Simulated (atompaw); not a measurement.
# PBE PAW (atompaw) dataset for molybdenum (Mo), scalar-relativistic all-electron reference.

Input for atompaw 4.2.0.5:

```
Mo 42
GGA-PBE scalarrelativistic loggrid 1500 logderivrange -5 5 251
5 5 4 0 0 0
5 0 1
5 1 0
4 2 5
0 0 0
c
c
c
c
v
c
c
v
v
c
v
2
2.90 2.75 2.65 2.60
y
1.85
n
n
y
0.75
n
custom rrkj vanderbiltortho sinc
bessel
2.90
2.90
2.05
2.60
2.30
2.30
PWSCFOUT
UPFDX 0.0125d0 UPFXMIN -7.d0 UPFZMESH 42.d0
END
```

Command:

```bash
atompaw < Mo.input > Mo.log
```

Output (summary file):

```
Completed calculations for Mo (AE)

 Exchange-correlation type: GGA, Perdew-Burke-Ernzerhof

 Radial integration grid is logarithmic
 r0 =   2.0453037E-04 h =   8.5902757E-03   n =      1500 rmax =   8.0000000E+01

 Scalar relativistic calculation

 AEatom converged in  34 iterations
   nz     =  42.00
   delta  =       1.449214460970E-16

 All Electron Orbital energies:
  n  l      occupancy      energy
  1  0      2.0000000E+00 -1.4569408E+03
  2  0      2.0000000E+00 -2.0576913E+02
  3  0      2.0000000E+00 -3.5024544E+01
  4  0      2.0000000E+00 -4.7294282E+00
  5  0      1.0000000E+00 -3.0036369E-01
  2  1      6.0000000E+00 -1.8395012E+02
  3  1      6.0000000E+00 -2.7873950E+01
  4  1      6.0000000E+00 -2.8286402E+00
  5  1      0.0000000E+00 -7.6682880E-02
  3  2      1.0000000E+01 -1.6241659E+01
  4  2      5.0000000E+00 -2.7584139E-01

 Total energy
   Total                    :    -8097.23876949953956

 ---
 Completed calculations for Mo (SC)

 Exchange-correlation type: GGA, Perdew-Burke-Ernzerhof

 Radial integration grid is logarithmic
 r0 =   2.0453037E-04 h =   8.5902757E-03   n =      1500 rmax =   8.0000000E+01

 Scalar relativistic calculation

 SCatom converged in   1 iterations
   nz     =  42.00
   delta  =       9.017550818488E-17

 Valence Electron Orbital energies:
  n  l      occupancy      energy
   5  0      1.0000000E+00 -3.0036369E-01
   4  1      6.0000000E+00 -2.8286402E+00
   5  1      0.0000000E+00 -7.6682880E-02
   4  2      5.0000000E+00 -2.7584139E-01

 Total energy
   Total                    :    -8097.23876949886198
   Valence                  :     -323.92573616539937

 PAW parameters:
       lmax =            2
         rc =    2.9040675236359768
        irc =         1114
   rc_shape =    2.7581687669527364
    rc_vloc =    2.6649979122347718
    rc_core =    2.6195993674391613
   Vloc: truncated form - Vps(r)=A.sin(qr)/r for r<rc
   Projector type: RRKJ pseudization + Vanderbilt ortho.
   Sinc^2 compensation charge shape zeroed at   2.7582E+00

 Number of basis functions     6
 No.   n  nodes  l      Energy         Cp coeff         Occ
  1    5    4    0   -0.3003637E+00  0.3442321E+02  0.1000000E+01
  2  999    5    0    0.1850000E+01  0.8230457E-01  0.0000000E+00
  3    4    2    1   -0.2828640E+01 -0.4135473E+00  0.6000000E+01
  4    5    3    1   -0.7668288E-01  0.3972166E+02  0.0000000E+00
  5    4    1    2   -0.2758414E+00 -0.6391037E+01  0.5000000E+01
  6  999    2    2    0.7500000E+00 -0.2044904E+01  0.0000000E+00

 Eigenvalues of overlap operator (in the basis of projectors):
    1        1.00061130E-02
    2        8.74132592E-01
    3        1.07536818E+00
    4        2.61661006E+01
    5        5.31185633E+01
    6        2.37929903E+02

 Orbital leakage outside PAW augmentation regions
   orb  is_core?  %out_of_sphere
   1 0    T           0.00
   2 0    T           0.00
   3 0    T           0.00
   4 0    T           0.07
   5 0    F          66.33
   2 1    T           0.00
   3 1    T           0.00
   4 1    F           0.40
   5 1    F          89.93
   3 2    T           0.00
   4 2    F          15.88

 Summary of PAW energies
   Total valence energy     :   -323.92573717576630
   Smooth energy            :     29.20040596619758
   One center               :   -353.12614314196389
   Smooth kinetic           :     26.52416328347095
   Vloc energy              :      8.96147573776861
   Smooth exch-corr         :     -8.55116045476744
   One-center xc            :   -238.36439311855077
```

The run took about 3.9 s on one core of a shared server CPU.
